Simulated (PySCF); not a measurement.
# [Ag(CO)4]2+: what the settings change

The complex [Ag(CO)4]2+ (charge +2) contains Ag(II), shell d9. The structure is a PBE0-D3(BJ)/def2-SVP, IEF-PCM water geometry optimised for multiplicity 2; coordination nearly square planar, point group D2d, metal–donor distances 2.20 Å.

The d shell alone is too small an active space for [Ag(CO)4]2+ (an active orbital has only 0.66 squared overlap with the free ion's shell): its levels, fitted parameters, g values and moments show what this model gives and aren't sound predictions.

```
9

Ag    0.000    0.000    0.000
C     2.197    0.000   -0.023
O     3.313    0.000   -0.038
C    -2.197    0.000   -0.023
O    -3.313    0.000   -0.038
C     0.000    2.197    0.023
O     0.000    3.313    0.038
C     0.000   -2.197    0.023
O     0.000   -3.313    0.038
```

Method (PySCF 2.14, density fitting): CASSCF(9,5) with orbitals averaged over all microstates of the shell, strongly contracted NEVPT2 on the averaged canonical orbitals; basis x2c-TZVPall on the metal, x2c-SVPall elsewhere; spin-free X2C; IEF-PCM water; spin-orbit coupling by state interaction with the mean-field operator over all roots.

Base run: NEVPT2 ground state 2B2, next 2A1 at 23319, then 2E at 28759 cm⁻¹, ζ 1675 cm⁻¹, g 2.080 2.080 2.318, μeff(300 K) 1.89 μB.

Question: What happens with the basis x2c-TZVPall on all atoms?

Answer: NEVPT2 ground state 2B2, next 2A1 at 22834, then 2E at 28175 cm⁻¹, ζ 1677 cm⁻¹, g 2.082 2.082 2.330, μeff(300 K) 1.89 μB. It took 45 s against 14 s on a shared host of the same kind.

NEVPT2 lifts 2A1 from 17841 to 23319 cm⁻¹; on the d shell alone such lifts tend to overshoot.

Hardware used for the timed runs behind this: one thread of AMD EPYC 9R14. The machines were shared with other jobs.
